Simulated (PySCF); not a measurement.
**Electron correlation in Ra⁷⁰⁺ (radium, charge +70)**

[Ar], closed-shell 1S. Calculation: PySCF 2.14, in an even-tempered Gaussian basis (17 s from 23 bohr⁻², ratio 2.5; 13 p from 30 bohr⁻², ratio 2.5; 4 d from 120 bohr⁻², ratio 2.7; 4 f from 180 bohr⁻², ratio 2.7); the spin-free X2C one-electron Hamiltonian (Gaussian nucleus). Frozen: 1s2; 16 electrons correlated; the 20 highest virtual orbitals of each spin left out.

```
  level  correlation energy (mhartree)
   CCSD                        -730.04
    (T)                          -0.46
CCSD(T)                        -730.50
```

Diagnostics: T1 = 0.00011, D1 = 0.0002, largest double amplitude 0.009.

Question: Is a single reference adequate?

Answer: Yes, within this model without spin-orbit coupling: T1 lies below 0.03 and no double amplitude reaches 0.07.

At this charge the one-electron X2C treatment keeps the bare 1/r₁₂, with no two-electron picture change or Breit term. The effect here is smaller than on the frozen 1s shell; and a scalar Hamiltonian misses the large spin-orbit splitting of the p shells, which matters for ns² → np² pairs.
